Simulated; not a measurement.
Species: a nucleus of charge 111.4 with 111 electrons. Configuration: [Rn] 5f14 6d10 7s1. Method: scalar-relativistic Kohn-Sham, LDA (Slater exchange, Perdew-Wang correlation), spin-polarised, spherical densities, point nucleus; open shells are filled with parallel spins first (spin-orbit coupling, left out, can overturn this in heavy ions); computed with a radial shooting solver on a logarithmic mesh with Libxc functionals.

Normalised radial functions P(r) = r R(r), r in bohr:

r,6p up,7s up,7s down
0.002478,0.0230,0.0672,0.0672
0.003386,0.0361,0.0670,0.0671
0.004625,0.0557,0.0605,0.0606
0.006319,0.0841,0.0450,0.0451
0.008633,0.1224,0.0182,0.0182
0.0117,0.1674,-0.0184,-0.0184
0.01598,0.2123,-0.0604,-0.0604
0.02184,0.2344,-0.0912,-0.0913
0.02983,0.1982,-0.0868,-0.0869
0.04075,0.0702,-0.0277,-0.0277
0.05523,-0.1306,0.0680,0.0681
0.07546,-0.3011,0.1316,0.1318
0.1031,-0.2401,0.0657,0.0658
0.1408,0.1148,-0.1077,-0.1078
0.1909,0.4224,-0.1717,-0.1719
0.2607,0.2017,0.0297,0.0297
0.3562,-0.4260,0.2436,0.2438
0.4866,-0.5479,0.0657,0.0656
0.6648,0.2081,-0.3083,-0.3087
0.901,0.9784,-0.2907,-0.2905
1.231,1.0440,0.1885,0.1899
1.682,0.5993,0.6451,0.6453
2.297,0.2044,0.7298,0.7271
3.139,0.0397,0.5094,0.5087
4.254,0.0041,0.2374,0.2409
5.811,0.0002,0.0668,0.0699
7.939,0.0000,0.0102,0.0112

6p up: eigenvalue -61.915 eV, 4 radial nodes at r = 0.0457, 0.129, 0.289, 0.621 bohr, <r> = 1.19 bohr, 90 % of the charge inside 1.69 bohr. 7s up: eigenvalue -12.600 eV, 6 radial nodes at r = 0.0101, 0.0448, 0.117, 0.252, 0.513, 1.11 bohr, <r> = 2.45 bohr, 90 % of the charge inside 3.58 bohr. 7s down (empty): eigenvalue -12.075 eV, 6 radial nodes at r = 0.0101, 0.0448, 0.117, 0.252, 0.513, 1.11 bohr, <r> = 2.45 bohr, 90 % of the charge inside 3.60 bohr.

Time and hardware: the calculation behind this took 0.56 s on one thread (processor not recorded).
